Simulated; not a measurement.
Correlation energies of C$_{2}$H$_{5}$AlF$_{2}$O, SMILES `CC[O][Al]([F])[F]` by basis set

```xyz
11

C    -1.128   -0.821   -0.125
C     0.370   -0.994   -0.018
O     1.013    0.155    0.474
Al    0.964    1.798    0.228
F     1.881    2.775    1.165
F     0.041    2.501   -0.931
H    -1.595   -1.739   -0.491
H    -1.380   -0.014   -0.820
H    -1.560   -0.588    0.852
H     0.789   -1.255   -0.997
H     0.606   -1.819    0.663
```

The species carries charge 0 and has multiplicity 1. The structure was optimised at the PBE0-D4/def2-TZVP level. It is one conformer, not always the lowest. Frozen core, restricted reference, the Gaussian-basis code of the program. CBS rows extrapolate triple and quadruple zeta; past MP2 they add the triple-zeta difference.

```tsv
basis	HF (Eh)	MP2 corr.	CCSD corr.	(T)	CCSD(T) total
def2-SVP	-594.15620	-0.89672	-0.93310	-0.01871	-595.10801
def2-TZVPP	-594.68300	-1.15657	-1.18084	-0.03849	-595.90233
def2-QZVPP	-594.70828	-1.25325	–	–	–
CBS(def2)	-594.71176	-1.32486	-1.34912	as TZ	-596.09937
```

Wall-clock times of runs on this molecule (11 atoms): PBE0-D4/def2-SVP single point, 1 s; CCSD(T)/def2-SVP single point, 6.5 s; PBE0-D4/def2-TZVP relaxation, 42 s; CCSD(T)/def2-TZVPP single point, 3.5 min. They ran on 4 threads of Arm Neoverse V2. The hosts were shared, and the program was a development build.
